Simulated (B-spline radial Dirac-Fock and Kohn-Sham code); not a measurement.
**Scattering functions of At⁵⁺**

System: astatine as At⁵⁺ in the configuration [Xe] 4f14 5d10 6s2.

Level of theory: configuration-average Dirac-Fock orbitals; a radial finite-basis atomic code. f₀ is the Fourier transform of the spherical electron density, S the Waller-Hartree incoherent function, and s = sin θ/λ.

| s (Å⁻¹) | f₀ | S |
| --- | --- | --- |
| 0 | 80.000 | 0.000 |
| 0.05 | 79.373 | 0.690 |
| 0.1 | 77.580 | 2.492 |
| 0.15 | 74.856 | 4.825 |
| 0.2 | 71.511 | 7.217 |
| 0.25 | 67.851 | 9.498 |
| 0.3 | 64.125 | 11.698 |
| 0.35 | 60.502 | 13.867 |
| 0.4 | 57.082 | 16.010 |
| 0.45 | 53.910 | 18.102 |
| 0.5 | 50.998 | 20.125 |
| 0.6 | 45.904 | 23.959 |
| 0.7 | 41.632 | 27.522 |
| 0.8 | 37.979 | 30.749 |
| 0.9 | 34.772 | 33.584 |
| 1 | 31.897 | 36.053 |
| 1.1 | 29.289 | 38.240 |
| 1.2 | 26.923 | 40.229 |
| 1.4 | 22.904 | 43.821 |
| 1.6 | 19.818 | 47.050 |
| 1.8 | 17.556 | 49.997 |
| 2 | 15.919 | 52.697 |
| 2.5 | 13.227 | 58.313 |
| 3 | 11.089 | 62.341 |
| 3.5 | 9.118 | 65.228 |
| 4 | 7.498 | 67.425 |
| 5 | 5.544 | 70.637 |
| 6 | 4.635 | 72.865 |

f₀ starts at the number of electrons, 80, and has fallen to half at s ≈ 0.74 Å⁻¹. The sum of ⟨r²⟩ over the electrons is 34.46 bohr².

Values without a named source are computed, but for edge energies of neutral atoms, which are taken from tables.
